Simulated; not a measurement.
Results of a calculation; reference values are marked as such.
Hs V, configuration [Rn] 5f14 6d3 7s1 (not the ground configuration).

Code: a radial shooting solver on a logarithmic mesh with Libxc functionals. Model: scalar-relativistic Kohn-Sham, PBE, spin-polarised, spherical densities, finite nucleus; open shells are filled with parallel spins first (spin-orbit coupling, left out, can overturn this in heavy ions); Fermi nuclear charge, rms radius 5.97 fm (estimated from 0.836 A^(1/3) + 0.57 fm).

Energy parts (hartree):
part                        energy
total                  -42521.6697
kinetic                 54611.8181
electron-nucleus      -111658.3559
Hartree                 15159.8018
exchange-correlation     -634.9336

Orbitals (lengths in bohr, moments of r in powers of bohr):
| orbital | occ. | eigenvalue (hartree) | <1/r> | <r^2> | <r> |
|---|---|---|---|---|---|
| 1s up | 1 | -6400.655 | 170.6 | 0.0001598 | 0.01051 |
| 1s down | 1 | -6400.655 | 170.6 | 0.0001598 | 0.01051 |
| 2s up | 1 | -1281.190 | 40.31 | 0.002334 | 0.04408 |
| 2s down | 1 | -1281.185 | 40.31 | 0.002334 | 0.04408 |
| 2p up | 3 | -987.6018 | 29.84 | 0.002340 | 0.04359 |
| 2p down | 3 | -987.5978 | 29.84 | 0.002340 | 0.04359 |
| 3s up | 1 | -340.8709 | 14.50 | 0.01511 | 0.1147 |
| 3s down | 1 | -340.8692 | 14.50 | 0.01511 | 0.1147 |
| 3p up | 3 | -262.0762 | 11.65 | 0.01764 | 0.1231 |
| 3p down | 3 | -262.0745 | 11.65 | 0.01764 | 0.1231 |
| 3d up | 5 | -210.3886 | 10.56 | 0.01498 | 0.1133 |
| 3d down | 5 | -210.3856 | 10.56 | 0.01498 | 0.1133 |
| 4s up | 1 | -96.32578 | 6.352 | 0.06771 | 0.2449 |
| 4s down | 1 | -96.32210 | 6.352 | 0.06771 | 0.2449 |
| 4p up | 3 | -70.78397 | 5.268 | 0.08396 | 0.2720 |
| 4p down | 3 | -70.78054 | 5.268 | 0.08395 | 0.2720 |
| 4d up | 5 | -51.09321 | 4.727 | 0.09054 | 0.2808 |
| 4d down | 5 | -51.08914 | 4.727 | 0.09053 | 0.2808 |
| 4f up | 7 | -32.25049 | 4.376 | 0.08286 | 0.2679 |
| 4f down | 7 | -32.24664 | 4.376 | 0.08285 | 0.2679 |
| 5s up | 1 | -25.12314 | 2.989 | 0.2656 | 0.4875 |
| 5s down | 1 | -25.11462 | 2.989 | 0.2657 | 0.4875 |
| 5p up | 3 | -16.72763 | 2.477 | 0.3520 | 0.5601 |
| 5p down | 3 | -16.72010 | 2.477 | 0.3520 | 0.5601 |
| 5d up | 5 | -9.70085 | 2.104 | 0.4596 | 0.6368 |
| 5d down | 5 | -9.69296 | 2.104 | 0.4590 | 0.6365 |
| 6s up | 1 | -5.52661 | 1.321 | 1.166 | 1.023 |
| 6s down | 1 | -5.48796 | 1.329 | 1.153 | 1.018 |
| 6p up | 3 | -3.39748 | 1.023 | 1.813 | 1.274 |
| 6p down | 3 | -3.32295 | 1.035 | 1.780 | 1.262 |
| 5f up | 7 | -3.25832 | 1.630 | 0.7498 | 0.7995 |
| 5f down | 7 | -3.23962 | 1.637 | 0.7386 | 0.7944 |
| 6d up | 3 | -1.73153 | 0.7292 | 3.397 | 1.736 |
| 7s up | 1 | -1.64793 | 0.5664 | 5.660 | 2.261 |
| 6d down | 0 | -1.62198 | 0.7359 | 3.375 | 1.728 |
| 7s down | 0 | -1.53774 | 0.5605 | 5.733 | 2.276 |
| 7p up | 0 | -1.15522 | 0.4449 | 9.042 | 2.855 |
| 6f up | 0 | -0.70913 | 0.3863 | 11.27 | 3.161 |

The highest occupied level is 7s up at -44.842 eV. The spin density at the nucleus is 1593 e/bohr^3 (1s 5, 2s -6, 3s 3, 4s 5, 5s 2, 6s -134, 7s 1719). Spin moment in Bohr magnetons: 4.

Timing: the calculation behind this took 0.59 s of wall time on one thread (processor not recorded).
